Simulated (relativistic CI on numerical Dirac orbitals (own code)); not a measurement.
# Og⁶⁷⁺: q coefficients and field-shift factors

These numbers are calculated, not measured: Dirac-Coulomb-Breit CI, separate exchange-only KLI orbitals for each configuration, derivatives by finite differences, unscaled Slater integrals, QED left out (own radial code, finite nucleus).

CI space (outside the closed core [Ar] 3d10 4p6 4d10): 4s2 4f5, 4s2 4f4 5s, 4s2 4f3 5s2, 4s 4f4 5s2, 4f5 5s2. Levels of other configurations are missing.

With x = (α/α₀)² − 1 an excitation energy changes as ω = ω₀ + qx; K = 2q/ω₀ is the relative enhancement. Terms are leading LS components, so labels can repeat. The field-shift factor is F = δν/δ⟨r²⟩ for the transition from the lowest level.

Lowest level 4s2 4f5 4G°_5/2.

| Level | ω₀ (cm⁻¹) | q (cm⁻¹) | K | F (GHz/fm²) |
| --- | --- | --- | --- | --- |
| 4s2 4f5 4G°_7/2 | 411137 | 424500 | 2.07 | 253 |
| 4s2 4f5 6H°_5/2 | 427578 | 424200 | 1.98 | 254 |
| 4s2 4f5 4F°_3/2 | 437111 | 423500 | 1.94 | 255 |
| 4s2 4f5 2L°_15/2 | 459612 | 404500 | 1.76 | 252 |
| 4s2 4f5 4D°_1/2 | 462547 | 425500 | 1.84 | 259 |
| 4s2 4f5 2H°_9/2 | 481393 | 422400 | 1.75 | 261 |
| 4s2 4f5 2I°_11/2 | 494793 | 417300 | 1.69 | 260 |
| 4s2 4f5 2K°_13/2 | 502417 | 415800 | 1.66 | 261 |
| 4s2 4f5 2G°_7/2 | 533819 | 434400 | 1.63 | 272 |
| 4s2 4f5 2H°_9/2 | 563611 | 431000 | 1.53 | 274 |
| 4s2 4f5 2D°_5/2 | 583234 | 426400 | 1.46 | 273 |
| 4s2 4f5 2H°_11/2 | 600672 | 428900 | 1.43 | 278 |
| 4s2 4f5 4P°_3/2 | 608642 | 423300 | 1.39 | 274 |

At this charge energies of transitions that change n are usually good to better than 1 %, and those within a shell (Δn = 0) to a few per cent.
